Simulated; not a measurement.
Program: an electronic-structure code.

Input file:

```yaml
accuracy: low
crystal:
  lattice:
    - [7.398, 0.0, 0.0]
    - [-3.699, 6.406856, 0.0]
    - [0.0, 0.0, 12.0]
  atoms:
    - { symbol: C, position: [-0.00331742, 0.0086935, 0.08456832] }
    - { symbol: C, position: [0.22998673, 0.11929777, 0.08900802] }
    - { symbol: C, position: [-0.00169337, 0.3516503, 0.09576719] }
    - { symbol: C, position: [0.23705944, 0.45582697, 0.09559682] }
    - { symbol: C, position: [-0.00700383, 0.66004619, 0.06679148] }
    - { symbol: C, position: [0.20972914, 0.78246466, 0.06386925] }
    - { symbol: C, position: [0.3181752, -0.00467107, 0.06791363] }
    - { symbol: C, position: [0.5547054, 0.11845817, 0.06926117] }
    - { symbol: C, position: [0.34074507, 0.34788588, 0.09430717] }
    - { symbol: C, position: [0.5710164, 0.46396786, 0.09172753] }
    - { symbol: C, position: [0.34293134, 0.67996759, 0.07397359] }
    - { symbol: C, position: [0.54625699, 0.78444262, 0.07818747] }
    - { symbol: C, position: [0.66122006, 0.0097857, 0.06926571] }
    - { symbol: C, position: [0.88292884, 0.12597846, 0.0925509] }
    - { symbol: C, position: [0.65650944, 0.33692793, 0.0870444] }
    - { symbol: C, position: [0.88782584, 0.45176981, 0.0845291] }
    - { symbol: C, position: [0.66891883, 0.67819001, 0.08199554] }
    - { symbol: C, position: [0.88945906, 0.79335578, 0.07105388] }
    - { symbol: Pd, position: [-0.03853407, 0.05703337, 0.26603676] }
basis:
  ecutwfc: 420.0
kpoints:
  mp_grid: { grid: [2, 2, 1] }
hamiltonian:
  xc: pbe
  dispersion: d3bj
scf:
  occupations: { method: fermi_dirac, width: 0.02 }
  lower_state_search: "off"
  max_iter: 66
md:
  timestep: 1
  n_steps: 25
  ensemble: nvt_langevin
  temperature: 1400.0
  initial_velocities: maxwell_boltzmann
  seed: 43727
  friction: 0.01
  temperature_schedule: [{ n_steps: 500, end_temperature: 100.0 }]
```

Run as:

```bash
$ dft run input.yaml --threads 1 --pin off --max-ram 3072MiB --backend cpu --events-out ev --progress --plain --runs-dir out
```

Task: What happens when this is run?

Result: The input was rejected before any iteration.

```
Error: invalid value for `md.temperature_schedule`: takes 500 steps (the sum of its n_steps), more than the run's md.n_steps: 25 — raise that, or shorten the schedule
```

Time and hardware: the PBE-D3(BJ) dynamics run behind this (19 atoms in its input) lasted 0.05 s of wall time on one thread of Intel Xeon 6975P-C (Granite Rapids), with a peak memory of 0.12 GiB. The host was shared with other jobs. The program was a development build.
